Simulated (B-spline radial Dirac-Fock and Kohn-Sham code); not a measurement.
Scattering functions of Hg³¹⁺

System: the Hg³¹⁺ ion in the configuration [Kr] 4d10 4f3.

Input file task.json (cfg lists n, l and occupation; rrms is the nuclear radius in fm):

```json
{"items": [{
  "Z": 80,
  "q": 31,
  "cfg": [[1, 0, 2], [2, 0, 2], [2, 1, 6], [3, 0, 2], [3, 1, 6], [3, 2, 10], [4, 0, 2], [4, 1, 6], [4, 2, 10], [4, 3, 3]],
  "A": 202,
  "rrms": 5.4648,
  "do": ["scatter"],
  "s": [0.0, 0.08, 0.1, 0.12, 0.15, 0.18, 0.22, 0.28, 0.34, 0.42, 0.52, 0.64, 0.8, 0.98, 1.22, 1.5, 1.86, 2.3, 2.84, 3.51, 4.34, 5.37, 6.64],
  "pz": [0, 0.1, 0.2, 0.3, 0.4, 0.5, 0.6, 0.8, 1.0, 1.2, 1.4, 1.6, 1.8, 2.0, 2.5, 3.0, 4.0, 5.0, 7.0, 10.0, 15.0, 20.0, 30.0, 40.0, 60.0, 100.0],
  "hv_scatter": [5000, 8047.8, 17479.3, 20000, 50000, 100000, 200000, 1000000]
}]}
```

Launch: `python xray_run.py task.json out`

Method: configuration-average Dirac-Fock orbitals. Computed with a radial finite-basis atomic code. f₀ is the Fourier transform of the spherical electron density, S the Waller-Hartree incoherent function, and s = sin θ/λ. The electron scattering factor follows from the Mott-Bethe formula f_e = 0.023934 Å⁻¹·(Z − f₀)/s².

```
s (Å⁻¹)      f₀       S  f_e (Å)
      0  49.000   0.000        –
   0.08  48.791   0.162  116.712
    0.1  48.674   0.253   74.976
   0.12  48.532   0.363   52.303
   0.15  48.271   0.564   33.751
   0.18  47.956   0.806   23.671
   0.22  47.453   1.188   16.094
   0.28  46.533   1.881   10.217
   0.34  45.431   2.697    7.157
   0.42  43.719   3.936    4.923
   0.52  41.274   5.653    3.428
   0.64  38.059   7.831    2.451
    0.8  33.636  10.731    1.734
   0.98  28.943  13.806    1.272
   1.22  23.748  17.511    0.905
    1.5  19.478  21.325    0.644
   1.86  16.148  25.494    0.442
    2.3  13.580  29.478    0.301
   2.84  10.932  33.026    0.205
   3.51   8.133  36.182    0.140
   4.34   5.974  39.023    0.094
   5.37   4.750  41.558    0.062
   6.64   3.884  43.717    0.041
```

f₀ starts at the number of electrons, 49, and has fallen to half at s ≈ 1.19 Å⁻¹. The sum of ⟨r²⟩ over the electrons is 4.446 bohr². For an ion f_e diverges as s goes to zero, because of the net charge.
